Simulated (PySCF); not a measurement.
**Ionisation energy of Ra⁶²⁺ by level of theory**

Ra⁶²⁺ [Ar] 3d8 (3F) → Ra⁶³⁺ [Ar] 3d7 (4F), as a difference of total energies. Computed with PySCF 2.14 in an uncontracted even-tempered set (17 s from 18 bohr⁻², ratio 2.5; 13 p from 23 bohr⁻², ratio 2.5; 7 d from 23 bohr⁻², ratio 2.5; 4 f from 91 bohr⁻², ratio 2.7; 3 g from 140 bohr⁻², ratio 2.7), with the spin-free X2C one-electron Hamiltonian (Gaussian nucleus). Correlated levels: outer shells: [Ne] frozen; virtual orbitals above 40 to 60 times the deepest correlated orbital energy dropped. The calculations carry no spin-orbit coupling.

```
                method  ionisation energy (eV)
                   UHF                  6946.1
    MP2 (outer shells)                  6947.6
SCS-MP2 (outer shells)                  6947.6
   CCSD (outer shells)                  6947.5
CCSD(T) (outer shells)                  6947.5
```

Spin-orbit coupling is strong in these open shells (close to jj coupling). The scalar numbers leave it out and a first-order estimate fails, so it can dominate the gap to the real levels.

Breit and QED terms and the two-electron picture change are absent.

For comparison: 6881 ± 15 eV (theoretical estimate listed by NIST; NIST Atomic Spectra Database, ionization energies).
